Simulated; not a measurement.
Species: Au+. Configuration: [Xe] 4f14 5d10 (the NIST ground configuration).

Calculated with a radial shooting solver on a logarithmic mesh with Libxc functionals: Dirac Kohn-Sham, PBE, spin-unpolarised, spherical densities, point nucleus.

Energy parts (hartree):
| part | energy |
|---|---|
| total | -19047.7501 |
| kinetic | 21891.9900 |
| electron-nucleus | -47963.9275 |
| Hartree | 7389.4871 |
| exchange-correlation | -365.2997 |

Orbitals (lengths in bohr, moments of r in powers of bohr; r(max) is where P^2 peaks):
| orbital | occ. | eigenvalue (hartree) | <r^4> | r(max) | <r> |
|---|---|---|---|---|---|
| 1s1/2 | 2 | -2964.385 | 4.244e-07 | 0.01041 | 0.01686 |
| 2s1/2 | 2 | -522.8523 | 0.00006183 | 0.06037 | 0.07044 |
| 2p1/2 | 2 | -501.3129 | 0.00003677 | 0.04446 | 0.05798 |
| 2p3/2 | 4 | -433.8441 | 0.00005699 | 0.05184 | 0.06653 |
| 3s1/2 | 2 | -123.6290 | 0.002249 | 0.1699 | 0.1833 |
| 3p1/2 | 2 | -113.9633 | 0.001963 | 0.1586 | 0.1736 |
| 3p3/2 | 4 | -99.07468 | 0.002711 | 0.1736 | 0.1893 |
| 3d3/2 | 4 | -83.06370 | 0.001799 | 0.1352 | 0.1648 |
| 3d5/2 | 6 | -79.86457 | 0.001982 | 0.1393 | 0.1696 |
| 4s1/2 | 2 | -27.07573 | 0.05059 | 0.3831 | 0.4069 |
| 4p1/2 | 2 | -22.95589 | 0.05406 | 0.3814 | 0.4094 |
| 4p3/2 | 4 | -19.38568 | 0.07402 | 0.4122 | 0.4434 |
| 4d3/2 | 4 | -12.65522 | 0.08868 | 0.4052 | 0.4519 |
| 4d5/2 | 6 | -11.99048 | 0.09757 | 0.4147 | 0.4631 |
| 5s1/2 | 2 | -4.28512 | 1.365 | 0.8492 | 0.9284 |
| 4f5/2 | 6 | -3.36134 | 0.1825 | 0.3733 | 0.4953 |
| 4f7/2 | 8 | -3.22130 | 0.1937 | 0.3779 | 0.5023 |
| 5p1/2 | 2 | -2.95255 | 1.972 | 0.8978 | 1.005 |
| 5p3/2 | 4 | -2.34839 | 2.916 | 0.9783 | 1.104 |
| 5d3/2 | 4 | -0.59896 | 15.07 | 1.193 | 1.536 |
| 5d5/2 | 6 | -0.54136 | 18.42 | 1.233 | 1.606 |
| 6s1/2 | 0 | -0.48591 | 98.86 | 2.241 | 2.644 |
| 6p1/2 | 0 | -0.27449 | 282.2 | 2.794 | 3.388 |
| 6p3/2 | 0 | -0.23751 | 418.5 | 3.140 | 3.758 |

The highest occupied level is 5d5/2 at -14.731 eV. Summed over all electrons, <r^2> = 48.45 bohr^2, which gives a Langevin (diamagnetic) susceptibility term of -38.4 x 10^-6 cm^3/mol.

Cost: the calculation behind this took 0.19 s (wall time) on one thread (processor not recorded).
